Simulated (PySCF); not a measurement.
# Radial density of Pa (protactinium, neutral)

TPSSh, [Rn] 5f1 6d2 7s2, one real determinant (an excited configuration). Calculation: PySCF 2.14, in cc-pVDZ-X2C (9s8p6d4f1g, 100 functions); scalar relativity by spin-free X2C-1e.

```json
{"r (bohr)": "0.0183", "4πr²ρ (e/bohr)": "114.7", "4πr²(ρα − ρβ)": "-0.0007"}
{"r (bohr)": "0.0309", "4πr²ρ (e/bohr)": "157.1", "4πr²(ρα − ρβ)": "0.0014"}
{"r (bohr)": "0.0519", "4πr²ρ (e/bohr)": "168.3", "4πr²(ρα − ρβ)": "0.0160"}
{"r (bohr)": "0.0873", "4πr²ρ (e/bohr)": "145.8", "4πr²(ρα − ρβ)": "0.0420"}
{"r (bohr)": "0.147", "4πr²ρ (e/bohr)": "152.4", "4πr²(ρα − ρβ)": "0.0790"}
{"r (bohr)": "0.247", "4πr²ρ (e/bohr)": "110.9", "4πr²(ρα − ρβ)": "0.2225"}
{"r (bohr)": "0.415", "4πr²ρ (e/bohr)": "79.03", "4πr²(ρα − ρβ)": "0.0100"}
{"r (bohr)": "0.699", "4πr²ρ (e/bohr)": "36.78", "4πr²(ρα − ρβ)": "0.5060"}
{"r (bohr)": "1.18", "4πr²ρ (e/bohr)": "14.16", "4πr²(ρα − ρβ)": "0.7597"}
{"r (bohr)": "1.98", "4πr²ρ (e/bohr)": "5.901", "4πr²(ρα − ρβ)": "1.0373"}
{"r (bohr)": "3.33", "4πr²ρ (e/bohr)": "1.511", "4πr²(ρα − ρβ)": "0.6035"}
{"r (bohr)": "5.59", "4πr²ρ (e/bohr)": "0.3366", "4πr²(ρα − ρβ)": "0.0645"}
{"r (bohr)": "9.41", "4πr²ρ (e/bohr)": "0.005543", "4πr²(ρα − ρβ)": "0.0004"}
```

Densities and radii are taken from the X2C orbitals without a picture-change correction, which distorts them close to the nucleus.

⟨L²⟩ = 24.06 against 42 for a pure I term, so this real determinant mixes terms. Spin-orbit coupling, absent here, splits the open shell strongly.
